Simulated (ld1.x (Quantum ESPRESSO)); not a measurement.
**Pt (Z = 78): variants of one RRKJ potential**

Base potential:

- Element: platinum
- Generator: ld1.x (Quantum ESPRESSO) 7.5
- Type: norm-conserving RRKJ (Kleinman–Bylander form)
- Functional: PBE
- Relativity: scalar-relativistic
- Frozen core: [Xe] 4f14
- Valence charge: 10
- Reference configuration: 5d9 6s0 6p0 (charge +1)
- Partial waves: 6p (bound, empty): rc 2.30 bohr; 5d (bound): rc 2.05 bohr; 6s (bound, empty): rc 1.90 bohr
- Local potential: the s channel
- Core correction: none
- rho0: 0.01

Cutoffs, loose and tight: the cutoffs (Ry, on a coarse ladder) from which the occupation-weighted sum of valence levels, in a spherical-Bessel basis at the reference potential, stays within 10 and 1 mRy of its value at 400 Ry. They do not see the model core or the augmentation charge, which bear on the density cutoff. Test errors are all-electron minus pseudo excitation energies from the reference, over the configurations 5d9 6s1 6p0; 5d8 6s0 6p0; 5d7 6s0 6p0; 5d9.5 6s0.5 6p0; 5d6 6s0 6p0; 5d9 6s0.5 6p0; 5d8 6s1 6p1. A dash means not determined; rows that change the core or the reference have their own tests.

| change | outcome | cutoff, loose | cutoff, tight | bound ghosts | largest test error (meV) |
| --- | --- | --- | --- | --- | --- |
| base | generated | 35 Ry | 40 Ry | none | -611 |
| all radii scaled by about 0.79 (s 1.50, p 1.82, d 1.62 bohr) | failed: compute_chi: n is too large | – | – | – | – |
| all radii scaled by about 0.87 (s 1.66, p 2.00, d 1.78 bohr) | failed: compute_chi: n is too large | – | – | – | – |
| all radii scaled by about 1.22 (s 2.32, p 2.80, d 2.50 bohr) | failed: compute_phi: phi has nodes before r_c | – | – | – | – |
| all radii scaled by about 1.36 (s 2.58, p 3.12, d 2.78 bohr) | failed: compute_phi: phi has nodes before r_c | – | – | – | – |

Problem. What comes out with this change to the base: all radii scaled by about 1.13 (s 2.14, p 2.60, d 2.32 bohr)?

Solution. outcome: generated; cutoff, loose: 30 Ry; cutoff, tight: 35 Ry; bound ghosts: none; largest test error (meV): -503.

Reading the sweep of the scale of all radii (base = 1) (base included, trends over the rows without a ghost): The generation fails at 0.79, 0.87, 1.22, 1.36.

Run times: 6 timed runs behind this (4 unconverged or failed) lasted 0.16 to 3.2 s of wall time each (median 0.17 s), on one thread (processor not recorded).
